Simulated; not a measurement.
`[CH3][Al]([OH])[O][SiH3]` + `[F][Hf]([F])([Cl])[Br]` → `[CH3][Al]([Cl])[O][SiH3]` + `[OH][Hf]([F])([F])[Br]`  (redistribution)

Isolated molecules relaxed with PBE0-D4/def2-TZVP; ΔE leaves out vibrations. CCSD(T)/CBS adds triple-zeta CCSD(T) − MP2 to the extrapolated MP2 energy (def2 sets, frozen cores). DFT in def2-TZVPP. HSE06 is defined as in plane-wave codes. def2 core potentials past Kr. For Br, Hf outer-core shells are correlated without core-valence functions, which leaves a few kJ/mol of doubt a bond. Scalar relativity is left out up to krypton. One conformer a species, not always the lowest.

`[CH3][Al]([OH])[O][SiH3]`:

Cartesian coordinates in Å:
```
C -1.672 1.339 -0.746
Al -0.538 -0.226 -0.771
O -0.761 -1.398 -1.973
O 0.673 -0.457 0.381
Si 1.790 -0.500 1.552
H -2.327 1.376 -1.618
H -2.300 1.351 0.149
H -1.077 2.257 -0.724
H -0.234 -2.193 -2.033
H 1.253 -1.199 2.751
H 3.002 -1.227 1.084
H 2.191 0.878 1.949
```

`[F][Hf]([F])([Cl])[Br]`:

Cartesian coordinates in Å:
```
F 0.063 1.861 0.570
Hf 0.065 0.077 -0.036
F 1.026 0.009 -1.656
Cl 1.120 -1.271 1.543
Br -2.275 -0.676 -0.421
```

`[CH3][Al]([Cl])[O][SiH3]`:

Cartesian coordinates in Å:
```
C -2.118 0.723 -0.842
Al -0.755 -0.524 -0.286
Cl -1.086 -2.593 -0.392
O 0.736 -0.022 0.298
Si 2.252 -0.107 0.886
H -1.799 1.758 -0.710
H -2.371 0.572 -1.896
H -3.039 0.569 -0.272
H 3.065 0.999 0.316
H 2.888 -1.403 0.531
H 2.226 0.027 2.367
```

`[OH][Hf]([F])([F])[Br]`:

```xyz
6

O     0.757    0.300   -1.212
Hf   -0.186   -0.184    0.355
F    -1.341   -1.640   -0.032
F     1.050   -0.750    1.681
Br   -1.524    1.760    1.211
H     1.244    0.514   -2.002
```

| level | ΔE (kJ/mol) |
| --- | --- |
| PBE-D4 | -7.0 |
| HSE06-D4 | -8.6 |
| ωB97X-V | -11.8 |
| LC-ωPBE | -14.7 |
| MP2/def2-TZVPP | -6.9 |
| SCS-MP2/def2-QZVPP | -7.7 |
| HF/CBS(def2) | -9.5 |
| MP2/CBS(def2) | -7.9 |

What does CCSD(T)/CBS give? (An estimate is asked.)

The program gave: -8.1 kJ/mol. The listed levels differ from it by 1.1, -0.5, -3.7, -6.6, 1.2, 0.4, -1.4, 0.2 kJ/mol.

Largest T1 diagnostic among the species: 0.014.

Leaving LDA and LC-ωPBE aside and taking each functional with its dispersion term where it has one, the values, not all of them listed here, spread over 7.9 kJ/mol, from ωB97X-V to B97M-V. In def2-TZVPP, CCSD(T) changes the Hartree–Fock value by +4.0 kJ/mol (the triples alone add +1.4 kJ/mol) and MP2 changes it by +4.2 kJ/mol.

CCSD(T)/CBS has its own doubt, a few kJ/mol and more with outer-core shells, so smaller differences from it don't rank the levels.

Wall times of runs on species here (5 to 12 atoms): PBE-D4/def2-TZVPP single point (4 runs), 2.3 to 3.4 s each; PBE0-D4/def2-TZVPP single point (4 runs), 2.7 to 4.2 s each; B97M-V/def2-TZVPP single point (4 runs), 6 to 11 s each; wB97X-V/def2-TZVPP single point (4 runs), 6.5 to 11 s each; PBE0-D4/def2-TZVP relaxation (4 runs), 27 s to 2.9 min each; PBE0-D4/def2-TZVP vibrational analysis (4 runs), 98 s to 3.7 min each. They ran on 4 threads of Intel Xeon Platinum 8259CL or Intel Xeon at 2.6 GHz (where recorded). Some hosts were shared, so the times are rough. The program was a development build.
